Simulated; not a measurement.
All-electron atom: Pu LXI in [Ar] 3d10 4s2 4p4.

All-electron calculation, Dirac Kohn-Sham, PBE, spin-unpolarised, spherical densities, point nucleus; open shells are shared between the two j in proportion to 2j + 1. Program: a radial shooting solver on a logarithmic mesh with Libxc functionals.

Energy parts (eV):
part                       energy
total                  -726782.21
kinetic                 921226.39
electron-nucleus      -1761294.41
Hartree                 122940.81
exchange-correlation     -9655.01

Orbitals (lengths in bohr, moments of r in powers of bohr):
1s1/2: occ. 2; eigenvalue (eV) -125695.5; <r^4> 1.739e-07; <r^2> 0.0002456; small-component weight 1.34e-01
2s1/2: occ. 2; eigenvalue (eV) -26544.78; <r^4> 0.00002318; <r^2> 0.003597; small-component weight 3.19e-02
2p1/2: occ. 2; eigenvalue (eV) -25743.11; <r^4> 0.00001319; <r^2> 0.002468; small-component weight 3.20e-02
2p3/2: occ. 4; eigenvalue (eV) -21465.46; <r^4> 0.00002575; <r^2> 0.003622; small-component weight 2.68e-02
3s1/2: occ. 2; eigenvalue (eV) -9235.106; <r^4> 0.0007716; <r^2> 0.02263; small-component weight 1.13e-02
3p1/2: occ. 2; eigenvalue (eV) -8884.402; <r^4> 0.0006474; <r^2> 0.02023; small-component weight 1.12e-02
3p3/2: occ. 4; eigenvalue (eV) -7854.986; <r^4> 0.001026; <r^2> 0.02579; small-component weight 9.79e-03
3d3/2: occ. 4; eigenvalue (eV) -7328.069; <r^4> 0.0006297; <r^2> 0.01913; small-component weight 9.62e-03
3d5/2: occ. 6; eigenvalue (eV) -7118.694; <r^4> 0.0007167; <r^2> 0.02058; small-component weight 9.26e-03
4s1/2: occ. 2; eigenvalue (eV) -4469.468; <r^4> 0.01078; <r^2> 0.08807; small-component weight 5.13e-03
4p1/2: occ. 1.33333; eigenvalue (eV) -4314.177; <r^4> 0.01033; <r^2> 0.08542; small-component weight 5.05e-03
4p3/2: occ. 2.66667; eigenvalue (eV) -3960.443; <r^4> 0.01446; <r^2> 0.1015; small-component weight 4.58e-03

The highest occupied level is 4p3/2 at -3960.4 eV. Summed over all electrons, <r^2> = 0.9768 bohr^2, which gives a Langevin (diamagnetic) susceptibility term of -0.774 x 10^-6 cm^3/mol. The density falls to 0.001 e/bohr^3 at r = 0.76 bohr.

The calculation behind this needed 0.13 s (wall time) on one thread (processor not recorded).
